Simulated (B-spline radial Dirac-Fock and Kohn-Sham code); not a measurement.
Photoabsorption cross section of U by shell

System: neutral uranium in the configuration [Rn] 5f3 6d1 7s2.

These are calculated numbers from a B-spline atomic structure program; the model is Dirac-Hartree-Slater photoionisation with all multipoles and Dirac-Fock thresholds.

Computed thresholds (eV): K 115597.9, L1 21770.0, L2 20954.4, L3 17172.6, M1 5563.2, M2 5194.9, M3 4315.9, M4 3735.8, M5 3559.9, N1 1454.8, N2 1288.3, N3 1057.2, N4 791.1, N5 748.6, N6 396.9, N7 386.3, O1 333.4, O2 266.7, O3 212.8, O4 112.1, O5 104.0, O6 6.34, O7 5.59, P1 55.29, P2 34.01, P3 24.86, P4 4.67, P5 4.41, Q1 5.24.

```
photon energy (eV)  total (b)  K (%)  L (%)  M (%)  N (%)  O (%)  P (%)  Q (%)  tabulated (b)
             21.22  7.403e+06      –      –      –      –   47.6   49.6    2.8              –
             40.81  1.601e+07      –      –      –      –   48.0   51.8    0.3              –
                60  9.641e+06      –      –      –      –   70.4   29.4    0.2              –
                80  5.200e+06      –      –      –      –   77.5   22.3    0.2              –
               100  2.654e+06      –      –      –      –   75.5   24.1    0.4              –
               150  2.980e+06      –      –      –      –   91.1    8.6    0.2              –
               200     785700      –      –      –      –   79.7   19.7    0.6              –
               300     721500      –      –      –      –   87.8   11.8    0.4              –
               400     786000      –      –      –   18.6   73.7    7.5    0.2              –
               600  4.439e+06      –      –      –   89.2   10.0    0.8    0.0              –
               800  3.657e+06      –      –      –   90.2    9.1    0.7    0.0              –
              1000  2.608e+06      –      –      –   89.7    9.6    0.7    0.0      2.614e+06
            1253.6  1.844e+06      –      –      –   89.4    9.9    0.7    0.0              –
            1486.9  1.365e+06      –      –      –   89.0   10.3    0.7    0.0              –
              2000     739400      –      –      –   87.7   11.5    0.8    0.0         732400
            2984.4     306100      –      –      –   85.7   13.2    1.0    0.0         303200
              4000     523800      –      –   70.1   25.2    4.3    0.4    0.0         521300
            5414.7     303600      –      –   75.0   20.8    3.8    0.4    0.0         302200
              6000     246600      –      –   76.0   19.9    3.8    0.4    0.0         245200
            8047.8     119300      –      –   75.7   19.9    4.0    0.4    0.0         118400
            9251.7      84070      –      –   75.6   19.9    4.1    0.5    0.0          83420
             12000      43340      –      –   75.5   19.8    4.2    0.5    0.0          43020
             15000      24370      –      –   75.3   19.8    4.3    0.6    0.0          24300
           17479.3      38960      –   57.9   31.7    8.3    1.9    0.3    0.0          39010
           22162.9      33720      –   73.8   19.7    5.2    1.2    0.2    0.0          33830
             30000      15590      –   74.5   19.1    5.0    1.2    0.2    0.0          15660
             40000       7365      –   74.9   18.7    5.0    1.2    0.2    0.0           7383
           59318.2       2589      –   75.2   18.5    4.9    1.2    0.2    0.0           2593
             80000       1159      –   75.3   18.4    4.9    1.2    0.2    0.0           1161
            100000      634.0      –   75.4   18.3    4.9    1.2    0.2    0.0          635.4
            150000      928.7   77.2   17.2    4.2    1.1    0.3    0.1    0.0          938.2
            200000      443.9   77.9   16.6    4.0    1.1    0.3    0.0    0.0          449.0
```

Tabulated values: Elam, Ravel and Sieber (2002) photoabsorption table (xraylib 4.2).

Q: With what power of the photon energy does the total fall between 150000 and 200000 eV?

A: As E^-2.57. The non-relativistic Born limit for an s electron far above threshold is E^-3.5; near threshold and at relativistic energies the fall is slower.
